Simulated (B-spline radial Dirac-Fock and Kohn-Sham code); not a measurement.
## X-ray scattering factor of Tb

System: the Tb atom in the configuration [Xe] 4f7 5d2 6s2 (not the ground configuration).

Method: configuration-average Dirac-Fock orbitals. Computed with an atomic code on a B-spline grid. f₀ is the Fourier transform of the spherical electron density, S the Waller-Hartree incoherent function, and s = sin θ/λ. The electron scattering factor follows from the Mott-Bethe formula f_e = 0.023934 Å⁻¹·(Z − f₀)/s².

```csv
s (Å⁻¹),f₀,S,f_e (Å)
0,65.000,0.000,–
0.05,63.570,1.910,13.690
0.1,60.366,4.919,11.092
0.15,56.805,7.584,8.717
0.2,53.309,10.177,6.995
0.25,49.919,12.632,5.775
0.3,46.688,14.937,4.870
0.35,43.680,17.118,4.166
0.4,40.929,19.157,3.601
0.45,38.432,21.025,3.140
0.5,36.166,22.714,2.760
0.6,32.194,25.656,2.181
0.7,28.805,28.231,1.768
0.8,25.899,30.589,1.462
0.9,23.438,32.783,1.228
1,21.396,34.836,1.044
1.1,19.727,36.760,0.896
1.2,18.369,38.555,0.775
1.4,16.303,41.730,0.595
1.6,14.702,44.332,0.470
1.8,13.272,46.437,0.382
2,11.905,48.168,0.318
2.5,8.879,51.495,0.215
3,6.798,53.969,0.155
3.5,5.602,55.891,0.116
4,4.911,57.417,0.090
5,3.979,59.647,0.058
6,3.147,61.123,0.041
```

f₀ starts at the number of electrons, 65, and has fallen to half at s ≈ 0.59 Å⁻¹. The sum of ⟨r²⟩ over the electrons is 84.71 bohr². It fixes the forward electron scattering factor, f_e(0) = (a₀/3)Σ⟨r²⟩ = 14.943 Å.
